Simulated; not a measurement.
Reaction (cleavage of the Zn–Al bond): `[CH3][AlH][Zn][CH3]` + `[NH2][AlH][OH]` → `[CH3][Zn][O][AlH][NH2]` + `[CH3][AlH2]`

Computed with an electronic-structure code on PBE0-D4/def2-TZVP structures; ΔE is electronic, products minus reactants. CBS: MP2 limit from def2 TZ/QZ plus the TZ coupled-cluster correction, frozen cores. This one scheme is used for every species. Functionals use def2-TZVPP. B3LYP here is the variant with VWN-RPA as its local correlation; programs differ in this. Scalar relativity is left out up to krypton. One conformer a species, not always the lowest.

Problem. Is it downhill or uphill in electronic energy at CCSD(T)/CBS, and by how much? (Best estimate.)

Solution. The program gave: Downhill: ΔE = -50.7 kJ/mol.

Problem. What do these levels give: B3LYP-D4, BHLYP-D4, ωB97M-V, BLYP, HF/def2-QZVPP, HF/CBS(def2)? (Best estimate.)

Solution. The program gave: B3LYP-D4 -46.6, BHLYP-D4 -49.3, ωB97M-V -46.1, BLYP -44.7, HF/def2-QZVPP -56.9, HF/CBS(def2) -57.6 kJ/mol.

Largest T1 diagnostic among the species: 0.015.

From r2SCAN to r2SCAN0 (25 % exact exchange), in def2-TZVPP and without D4, ΔE moves by +3.2 kJ/mol. At CCSD(T), def2-SVP lies −11.4 kJ/mol from the extrapolated value and def2-TZVPP +0.0 kJ/mol. Leaving LDA and LC-ωPBE aside and taking each functional with its dispersion term where it has one, the values, not all of them listed here, spread over 24.8 kJ/mol, from B97M-V to PBE-D4. LDA lies −6.3 kJ/mol from PBE without D4.

Wall times of runs on species here (7 atoms): CCSD(T)/def2-SVP single point (2 runs), 0.55 to 2.1 s each on 2 threads; CCSD(T)/def2-QZVPP single point (2 runs), 4.5 s to 6.2 min each on 2 threads, plus one NVIDIA H100 GPU for one of the runs. The processor wasn't recorded. Some GPUs were shared with other jobs. The program was a development build.
